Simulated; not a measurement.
C₂H₅FNSi, SMILES `C=C[Si](N)F` radical from Hartree–Fock to CCSD(T)

```xyz
10

C    -0.6502   -1.5276   -0.2661
C    -0.6581   -0.3994   -0.9754
Si    0.0004    1.1981   -0.3032
N     0.7523    0.9820    1.2246
F     1.1655    1.7533   -1.2640
H    -1.1053   -2.4435   -0.6333
H    -0.1731   -1.5792    0.7081
H    -1.1503   -0.3899   -1.9459
H     0.1934    0.9469    2.0622
H     1.6253    1.4590    1.3931
```

Charge 0, multiplicity 2. Geometry: relaxed with PBE0-D4/def2-TZVP. It is one conformer, not always the lowest. Frozen core, unrestricted reference. CBS rows extrapolate triple and quadruple zeta; past MP2 they add the triple-zeta difference.

| basis | HF (Eh) | MP2 corr. | CCSD corr. | (T) | CCSD(T) total |
| --- | --- | --- | --- | --- | --- |
| def2-TZVPP | -521.62449 | -0.87559 | -0.91114 | -0.03578 | -522.57141 |
| def2-QZVPP | -521.64526 | -0.94458 | – | – | – |
| CBS(def2) | -521.64812 | -0.99569 | -1.03124 | as TZ | -522.71514 |

Wall times of runs on this molecule (10 atoms): PBE0-D4/def2-TZVPP single point, 7 s on 2 threads; PBE0-D4/def2-TZVP relaxation, 37 s on one NVIDIA H100 GPU, with 2 threads. The processor was AMD EPYC 7R13. The hosts and some GPUs were shared, so the times are rough. The program was a development build.
